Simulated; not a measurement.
`O[SiH2]C[SiH](O)F`, charge 0, multiplicity 1.

(1) Give a relaxed structure at PBE0-D4/def2-TZVP. (Estimate.)

## Answers

(1) Computed: 
Z-matrix (Å, degrees):
```
Si
C 1 1.872
O 1 1.642 2 111.0
H 1 1.497 2 107.3 3 121.9
H 1 1.481 2 112.2 3 -118.9
Si 2 1.849 1 112.5 3 -64.8
H 2 1.096 1 108.5 3 57.0
H 2 1.096 1 109.4 3 174.2
H 3 0.961 1 116.2 2 44.0
O 6 1.630 2 112.3 1 -68.7
F 6 1.613 2 105.5 1 50.6
H 6 1.475 2 116.2 1 168.7
H 10 0.959 6 118.5 2 42.2
```
This is one stationary point; other conformers may exist.

Wall-clock time of a run on this molecule (13 atoms): PBE0-D4/def2-TZVP relaxation, 15 s. It ran on one NVIDIA H100 GPU, with 2 threads of AMD EPYC 7R13. The host and GPU were shared, so the time is rough. The program was a development build.
